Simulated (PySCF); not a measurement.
Someone meant to run PBE/def2-TZVP (PySCF) on H₂, triplet, at a GFN2-xTB geometry (a higher spin typed on purpose: for a closed-shell molecule this is an excited state).

Input for PySCF:
```python
from pyscf import gto, scf, dft

mol = gto.M(
    atom='''
H    -0.000000   -0.000000   -1.770614
H     0.000000    0.000000    1.770614
''',
    basis='def2-tzvp',
    charge=0,
    spin=2,
    verbose=3,
)

mf = dft.UKS(mol)
mf.xc = 'pbe,lyp'
mf.kernel()
```

What the program printed (banner, timings and long lists left out):

```
converged SCF energy = -0.987742791881004  <S^2> = 2  2S+1 = 3
```

Task: Find the mistake and give the fix.

Result: The correlation part of another functional was typed. The run ends without an error, but with the wrong result: -0.98774 Eh against -0.99921 Eh for the correct input (7.19 kcal/mol). Signs: functional in use pbe,lyp in place of pbe. Mend: 'pbe'.
```diff
 mf = dft.UKS(mol)
-mf.xc = 'pbe,lyp'
+mf.xc = 'pbe'
 mf.kernel()
```
